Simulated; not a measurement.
Q: These are the eigenvalues of the occupied orbitals of an atom or ion with whole-number occupations (eV). Method: Dirac Kohn-Sham, exchange-only PBE, spin-unpolarised, spherical densities, finite nucleus; Fermi nuclear charge, rms radius of each element as measured or else 0.836 A^(1/3) + 0.57 fm; computed with a radial shooting solver on a logarithmic mesh with Libxc functionals.

1s1/2: -155307.1
2s1/2: -34764.69
2p1/2: -33920.35
2p3/2: -27383.21
3s1/2: -12853.81
3p1/2: -12483.75
3p3/2: -10835.08
3d3/2: -10295.14
3d5/2: -9973.215

Which element is it, and in what charge state? The configuration may be excited. Open shells, if any, fill j = l - 1/2 first.

A: Z = 102, nobelium, charge +76: No76+ in [Ar] 3d8. The list shows which subshells hold electrons but not how many an open one holds; the 1s level, -5707.4 hartree, gives Z - s = 106.8 by -(Z - s)^2/2, which with screening and relativity narrows Z to a few neighbours, and the depths of the outer levels then fix element, charge and occupations together.

The run behind this took 0.07 s on one thread (processor not recorded).
